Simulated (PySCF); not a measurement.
Two species compared at the same levels of theory.

First species: C7H11BO.
SMILES with atom numbers: `[CH3:1][CH2:2][CH2:3][BH:4][c:5]1[cH:6][cH:7][cH:8][o:9]1` (hydrogens: H10, H11, H12 on C1; H13, H14 on C2; H15, H16 on C3; H17 on B4; H18 on C6; H19 on C7; H20 on C8)

Second species: C₄H₈GaNO₂.
Cartesian coordinates in Å at the PBE0-D3(BJ)/def2-SVP level; atoms count from 1:
```xyz
16
C4H8GaNO2 angstrom
C     -2.5605    1.2217    0.0379
O     -1.4057    0.3889    0.0196
C     -1.6156   -0.9147    0.0873
O     -2.6830   -1.4521    0.1532
C     -0.3082   -1.6990    0.0457
C      0.8930   -0.9057    0.2160
N      1.8543   -0.2885    0.3580
Ga     3.6046    0.9113    0.6203
H     -3.1477    1.0423    0.9494
H     -2.1895    2.2517    0.0145
H     -3.1918    1.0188   -0.8389
H     -0.3521   -2.4761    0.8241
H     -0.2592   -2.2251   -0.9219
H      3.9435    0.4746    2.0997
H      4.4616    0.2995   -0.5566
H      2.9220    2.3182    0.3944
```

Levels: CAM-B3LYP/def2-SVPD for dipole moment, HOMO energy, LUMO energy, HOMO–LUMO gap, static isotropic polarisability and electronic spatial extent ⟨r²⟩ about the centre of nuclear charge; TDDFT CAM-B3LYP/def2-SVPD for lowest singlet excitation; TDA CAM-B3LYP/def2-SVPD for lowest triplet excitation (Tamm–Dancoff); PBE0-D3(BJ)/def2-SVP for rotational constant A and rotational constant C. Geometries: PBE0-D3(BJ)/def2-SVP. Each species is one conformer at its optimised geometry, gas phase, non-relativistic unless stated; the electronic structure was computed with PySCF and density fitting.

The conformers computed, where there is a choice (atom-mapped SMILES and torsion angles):
- `[CH3:1][CH2:2][CH2:3][BH:4][c:5]1[cH:6][cH:7][cH:8][o:9]1`: C1–C2–C3–B4 67°, C2–C3–B4–C5 -158°, C3–B4–C5–C6 -176°
- `[CH3:1][O:2][C:3](=[O:4])[CH2:5][C:6]#[N+:7][GaH3-:8]`: C1–O2–C3–O4 1°, O2–C3–C5–C6 12°

Which has the higher dipole moment?

The second: 5.95 D against 1.52 D, a difference of 4.43 D.

Which has the higher T1 energy?

The second: 5.54 eV against 3.28 eV, a difference of 2.26 eV.

Which of the two has the higher HOMO–LUMO gap, and by how much?

The second: 8.80 eV against 7.75 eV, a difference of 1.05 eV.

Which of the two has the higher HOMO energy, and by how much?

The first: -8.26 eV against -8.71 eV, a difference of 0.45 eV.

Which of the two has the higher S1 energy, and by how much?

The second: 6.03 eV against 5.04 eV, a difference of 0.99 eV.

Which has the higher ⟨r²⟩?

The second: 2589 bohr² against 1740 bohr², a difference of 849 bohr².

Which has the higher rotational constant C?

The first: 0.679 GHz against 0.384 GHz, a difference of 0.295 GHz.

Which of the two has the higher rotational constant A, and by how much?

The first: 4.748 GHz against 3.549 GHz, a difference of 1.199 GHz.

On the first: A dipole of 1.52 D is allowed in C1, and pure rotational transitions are dipole-allowed. In wavenumbers S1 is 40600 cm⁻¹ (1 eV = 8065.54 cm⁻¹).

On the second: The vertical singlet–triplet gap S1 − T1 is 0.49 eV (TDDFT singlet less Tamm–Dancoff triplet; S1: HOMO−2→LUMO, weight 0.61; T1: HOMO−2→LUMO, weight 0.60). The principal polarisabilities are 77.2, 93.6 and 118.9 au; their mean is the isotropic value. The calculation is non-relativistic and has no spin–orbit coupling, an omission that weighs most on gallium.

Wall time of the runs with 16 to 20 atoms in the input: PBE0-D3(BJ)/def2-SVP geometry optimisation (2 runs), 2.2 to 7.5 min each; TDDFT CAM-B3LYP/def2-SVPD (2 runs), 3.8 to 6.3 min each. They ran on one thread of Arm Neoverse N1 or Arm Neoverse V1. The times give a sense of scale, and aren't a controlled comparison. The hosts were shared, so the times are rough.
